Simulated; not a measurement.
C2H3ClFSi, SMILES `C=C[Si](F)Cl` radical at its PBE0-D4/def2-TZVP geometry, where that method's forces vanish. Total charge 0; spin multiplicity 2.

```xyz
8

C    -1.0024   -0.7429   -0.4761
C    -0.5008    0.0565    0.4632
Si    1.3012    0.4102    0.6521
F     1.4979    1.9588    0.9983
Cl    2.3064    0.0043   -1.0902
H    -0.3753   -1.1915   -1.2403
H    -2.0629   -0.9717   -0.5244
H    -1.1640    0.4764    1.2175
```

(1) What forces (eV/Å) does r2SCAN-D4/def2-TZVPP give on these atoms? (Best estimate.)

Results:

(1) The calculation gave: 
```
C1  -0.123 -0.156 -0.161
C2   0.148  0.149  0.151
Si3 -0.063 -0.041  0.025
F4   0.015  0.066  0.029
Cl5  0.040 -0.015 -0.050
H6  -0.013  0.005  0.011
H7   0.009 -0.003 -0.006
H8  -0.013 -0.005  0.001
```

Wall times of runs on this molecule (8 atoms): PBE0-D4/def2-TZVPP single point, 4.4 s; PBE0-D4/def2-TZVP vibrational analysis, 80 s. They ran on 4 threads of Intel Xeon Platinum 8488C. The hosts were shared, and the program was a development build.
